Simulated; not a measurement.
Reactions of `[OH][GeH2][NH][SiH](O)Cl`.

Isolated molecules relaxed with PBE0-D4/def2-TZVP; ΔE leaves out vibrations. CCSD(T)/CBS is the MP2 limit (def2-TZVPP, def2-QZVPP) plus CCSD(T) − MP2 in def2-TZVPP, frozen cores. This one scheme is used for every species. Functionals use def2-TZVPP. B3LYP here is the variant with VWN-RPA as its local correlation; programs differ in this. For Ge outer-core shells are correlated without core-valence functions, which leaves a few kJ/mol of doubt a bond. Scalar relativity is left out up to krypton. One conformer a species, not always the lowest.

```
                                                                                              reaction  ωB97X-V (eV)  B3LYP-D4 (eV)  PBE0-D4 (eV)  HF/CBS(def2) (eV)  CCSD(T)/CBS(def2) (eV)
                               `[OH][GeH2][NH][SiH](O)Cl` + CH₃NH₂ → `C[NH][GeH2][OH]` + `N[SiH](O)Cl`          0.19           0.20          0.20               0.13                    0.19
           `[OH][GeH2][NH][SiH](O)Cl` + `O[SiH2][GeH3]` → `O[SiH](Cl)[GeH3]` + `O[SiH2][NH][GeH2][OH]`          0.11           0.11          0.11               0.12                    0.11
                 `[OH][GeH2][NH][SiH](O)Cl` + `N[SiH](O)F` → `[OH][GeH2][NH][SiH](O)F` + `N[SiH](O)Cl`         -0.01           0.00          0.00              -0.01                    0.00
`[OH][GeH2][NH][SiH](O)Cl` + `O[Si@H](F)[Si@H](O)F` → `[OH][GeH2][SiH](O)F` + `O[Si@H](F)N[Si@H](O)Cl`         -0.79          -0.83         -0.81              -0.86                   -0.82
     `[OH][GeH2][NH][SiH](O)Cl` + `O[SiH2]O[SiH2]Cl` → `O[SiH](Cl)O[SiH2]Cl` + `O[SiH2][NH][GeH2][OH]`          0.06           0.06          0.06               0.07                    0.06
        `[OH][GeH2][NH][SiH](O)Cl` + `C[SiH](O)[SiH2]O` → `C[SiH](O)[GeH2][OH]` + `O[SiH2]N[SiH](O)Cl`         -0.51          -0.55         -0.51              -0.61                   -0.54
                       `[OH][GeH2][NH][SiH](O)Cl` + `[SiH3]S` → `O[SiH](S)Cl` + `[OH][GeH2][NH][SiH3]`          0.27           0.28          0.28               0.22                    0.27
            `[OH][GeH2][NH][SiH](O)Cl` + `C[SiH](O)Cl` → `O[Si@H](Cl)C[Si@H](O)Cl` + `[NH2][GeH2][OH]`          0.77           0.79          0.73               0.90                    0.78
                       `[OH][GeH2][NH][SiH](O)Cl` + `N[SiH3]` → `[OH][GeH2][NH][SiH3]` + `N[SiH](O)Cl`          0.07           0.08          0.07              -0.02                    0.06
 `[OH][GeH2][NH][SiH](O)Cl` + `O[SiH2]N[SiH](O)F` → `O[Si@H](F)N[Si@H](O)Cl` + `O[SiH2][NH][GeH2][OH]`          0.00          -0.01         -0.01               0.05                    0.00
```

Largest T1 diagnostic: 0.013, for `O[Si@H](F)[Si@H](O)F`.

Wall-clock times of runs on species here (6 to 13 atoms): PBE0-D4/def2-TZVPP single point (25 runs), 0.6 to 14 s each on 2 to 4 threads, plus one NVIDIA H100 GPU for 9 of the runs; wB97X-V/def2-TZVPP single point (25 runs), 1.8 to 17 s each on 2 to 4 threads, plus one NVIDIA H100 GPU for 9 of the runs; CCSD(T)/def2-QZVPP single point (2 runs), 13 to 49 s each on 2 to 4 threads, plus one NVIDIA H100 GPU for one of the runs; PBE0-D4/def2-TZVP vibrational analysis (12 runs), 15 s to 3.3 min each on 2 to 4 threads. They ran on various AMD EPYC and Arm Neoverse processors (where recorded). Some hosts and some GPUs were shared with other jobs. The program was a development build.
